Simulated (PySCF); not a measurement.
Screening by computed properties: pick the candidate that meets the target.

Each SMILES stands for a single optimised conformer of the isolated species, non-relativistic unless stated; the electronic structure was computed with PySCF and density fitting.

Dipoles, sizes and rotational constants follow the conformer. The torsions of the flexible species, by atom-mapped SMILES:
- `[CH3:1][S:2][Si@@H:3]1[SiH2:4][C:5]([F:6])=[C:7]1[CH3:8]`: C1–S2–Si3–Si4 39°
- `[CH2:1]=[C:2]1[CH2:3][NH:4][Si@H:5]1[C:6]([CH3:7])=[O:8]`: N4–Si5–C6–C7 32°
- `[CH3:1][O:2][SiH2:3][n:4]1[cH:5][cH:6][cH:7][cH:8]1`: C1–O2–Si3–N4 61°, O2–Si3–N4–C5 24°

The conformers of `CC(=O)[Si@@H]1C=CCN1` and `C[Si@@H]1CC[C@@H](C#N)O1` aren't listed.

Problem. Wanted: HOMO energy below -8.5 eV (wB97X-D/def2-SVPD) and static isotropic polarisability below 100 au (wB97X-D/def2-SVPD), at GFN2-xTB geometries. Which candidate meets both?
A. `CC(=O)[Si@@H]1C=CCN1`
B. `C=C1CN[Si@H]1C(=O)C`
C. `C[Si@@H]1CC[C@@H](C#N)O1`
D. `CS[Si@@H]1[SiH2]C(F)=C1C`

Solution. C. Computed values:
```csv
species,HOMO energy,static isotropic polarisability
C[Si@@H]1CC[C@@H](C#N)O1,-10.45 eV,85.3 au
CS[Si@@H]1[SiH2]C(F)=C1C,-8.56 eV,121.6 au
C=C1CN[Si@H]1C(=O)C,-8.40 eV,93.7 au
CC(=O)[Si@@H]1C=CCN1,-8.28 eV,91.0 au
```

Problem. Wanted: HOMO–LUMO gap above 9.9 eV (wB97X-D/def2-SVPD) and lowest triplet excitation (Tamm–Dancoff) above 4.4 eV (TDA wB97X-D/def2-SVPD), at GFN2-xTB geometries. Which candidate meets both?
A. `CO[SiH2]n1cccc1`
B. `C[Si@@H]1CC[C@@H](C#N)O1`
C. `CS[Si@@H]1[SiH2]C(F)=C1C`
D. `CC(=O)[Si@@H]1C=CCN1`

Solution. B. Computed values:
```
                 species  HOMO–LUMO gap  lowest triplet excitation (Tamm–Dancoff)
    CC(=O)[Si@@H]1C=CCN1        8.93 eV                                   2.73 eV
CS[Si@@H]1[SiH2]C(F)=C1C        9.80 eV                                   4.46 eV
         CO[SiH2]n1cccc1        9.99 eV                                   4.34 eV
C[Si@@H]1CC[C@@H](C#N)O1       12.29 eV                                   6.51 eV
```

Timing: 5 timed runs behind this (TDDFT wB97X-D/def2-SVPD; inputs of 17 atoms) took 89 s to 2 min of wall time each (median 1.9 min), on one thread of Arm Neoverse N1 or Arm Neoverse V2. The hosts were shared with other jobs, which can slow a run.
